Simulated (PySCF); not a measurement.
These compounds are isomers of formula C₇H₄NOP.

A. `InChI=1S/C7H4NOP/c1-2-6-4-10-5-8-7(6)3-9/h1,3-5H`
B. SMILES o1c(C)pc(C#C)c1C#N
C. SMILES C1=CC(C#N)=CP=C1C=O
D. `n1cc(C#C)c(C=O)pc1`

Spectrum 1. $^{1}$H NMR (500 MHz, computed): δ 11.01 (m, 1H), 10.87 (m, 1H), 9.43 (m, 1H), 3.43 (s, 1H). $^{13}$C{$^{1}$H} NMR (computed): δ 198.3 (CH), 194.2 (CH), 182.3 (C), 159.7 (CH), 125.7 (C), 98.7 (CH), 83.5 (C).

Spectrum 2. $^{1}$H NMR (500 MHz, computed): δ 10.71 (m, 1H), 10.49 (s, 1H), 10.12 (m, 1H), 3.72 (s, 1H). $^{13}$C{$^{1}$H} NMR (computed): δ 201.1 (CH), 186.5 (CH), 184.2 (CH), 153.0 (C), 122.7 (C), 103.5 (CH), 86.1 (C).

Spectrum 3. $^{1}$H NMR (500 MHz, computed): δ 10.32 (m, 1H), 9.80 (m, 1H), 8.32 (m, 1H), 8.18 (m, 1H). $^{13}$C{$^{1}$H} NMR (computed): δ 196.9 (CH), 176.1 (C), 174.8 (CH), 143.6 (CH), 139.5 (CH), 125.5 (C), 124.3 (C).

Spectrum 4. $^{1}$H NMR (500 MHz, computed): δ 3.82 (s, 1H), 2.84 (m, 3H). $^{13}$C{$^{1}$H} NMR (computed): δ 210.7 (C), 147.9 (C), 143.4 (C), 115.3 (C), 105.6 (CH), 78.2 (C), 22.1 (CH3).

All values are calculated (PySCF): geometry from GFN2-xTB, PBE0/pcSseg-1 with gauge-including orbitals. Fast rotation and ring inversion assumed for equivalent nuclei, in vacuum, non-relativistic Hamiltonian, one conformer.

Scale: $^{1}$H (31.72 ppm), $^{13}$C (186.93 ppm) vs TMS (reference shieldings calculated alike). Splittings of carbon signals by F and P are missing where no couplings were computed. Where no couplings were computed, multiplicities follow the n + 1 count of equivalent neighbours, and m marks all less simple cases (inequivalent or close neighbours, rings, F or P nearby). Shifts are as computed. Against solution values, carbons near 30 ppm lie about +3 ppm off and those near 130 ppm about +5 ppm. Of 1211 compounds with measured shifts, 218 miss one by over three times the rms of a fit or turn the order of signals round; such compounds aren't used in these exercises.

Which spectrum belongs to which compound?

Results:

1–D, 2–A, 3–C, 4–B.

- Spectrum 1 (D): 7 $^{13}$C signals; δC 198.3 is an aldehyde carbonyl carbon; δC 194.2 is an aromatic CH next to a ring nitrogen.
- Spectrum 2 (A): 7 $^{13}$C signals; δC 201.1 is an aldehyde carbonyl carbon; δC 186.5 is an aromatic CH next to a ring nitrogen.
- Spectrum 3 (C): 7 $^{13}$C signals; δC 196.9 is an aldehyde carbonyl carbon; δC 139.5 is an aromatic CH.
- Spectrum 4 (B): 7 $^{13}$C signals; δC 115.3 is a nitrile carbon; δC 78.2 is an alkyne carbon.

Cost: 4 timed runs behind this (PBE0/pcSseg-1 NMR shielding; inputs of 14 atoms) needed 29 s to 2.1 min of wall time each, on one thread of Arm Neoverse V2 (where recorded). Some hosts were shared with other jobs.
